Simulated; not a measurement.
Problem. Bk, configuration [Rn] 5f7 6d1 7s2 7p1 (not the ground configuration). All-electron calculation, Dirac Kohn-Sham, PBE, spin-unpolarised, spherical densities, finite nucleus; open shells are shared between the two j in proportion to 2j + 1; Fermi nuclear charge, rms radius 5.82 fm (estimated from 0.836 A^(1/3) + 0.57 fm). Program: a radial shooting solver on a logarithmic mesh with Libxc functionals. Some entries of the table are withheld. Estimate them.

orbital      occ.  eigenvalue (eV)  r(max) (bohr)  <1/r> (bohr^-1)
1s1/2           2        -131711.3       0.007361            135.0
2s1/2           2        -25117.04        0.04472            34.58
2p1/2           2        -24297.30        0.03138            34.60
2p3/2           4        -19301.36        0.04098            24.24
3s1/2           2        -6456.435         0.1266            12.50
3p1/2           2        -6074.964         0.1167            12.43
3p3/2           4        -4907.925         0.1356            9.677
3d3/2           4        -4302.727         0.1039            9.581
3d5/2           6        -4073.397         0.1088            9.058
4s1/2           2        -1704.049         0.2809            5.367
4p1/2           2              (1)         0.2762            5.262
4p3/2           4              (2)         0.3123            4.319
4d3/2           4        -935.1704         0.2992            4.144
4d5/2           6        -878.8219         0.3094            3.960
4f5/2           6        -509.7644         0.2599            3.713
4f7/2           8        -494.4305         0.2642            3.644
5s1/2           2        -396.1371         0.5755            2.421
5p1/2           2        -324.6439         0.5886            2.311
5p3/2           4        -245.8923         0.6612            1.955
5d3/2           4        -140.6294         0.7041            1.739
5d5/2           6        -128.8187         0.7271            1.667
6s1/2           2              (3)          1.203            1.031
6p1/2           2         -41.9451          1.299           0.9219
6p3/2           4         -28.5195          1.494           0.7696
5f5/2           3         -15.0284         0.8750            1.180
5f7/2           4         -13.3745         0.8918            1.149
7s1/2           2          -6.4230          3.009           0.3627
6d3/2         0.4          -5.2299            (4)           0.5042
6d5/2         0.6          -4.3669            (5)           0.4713
7p1/2    0.333333              (6)          3.724           0.2799
7p3/2    0.666667              (7)          4.434           0.2308

Solution. 
(1) 4p1/2 eigenvalue (eV): -1527.789
(2) 4p3/2 eigenvalue (eV): -1215.426
(3) 6s1/2 eigenvalue (eV): -63.6863
(4) 6d3/2 r(max) (bohr): 1.988
(5) 6d5/2 r(max) (bohr): 2.098
(6) 7p1/2 eigenvalue (eV): -2.8134
(7) 7p3/2 eigenvalue (eV): -1.8139

The run behind this took 0.17 s on one thread (processor not recorded).
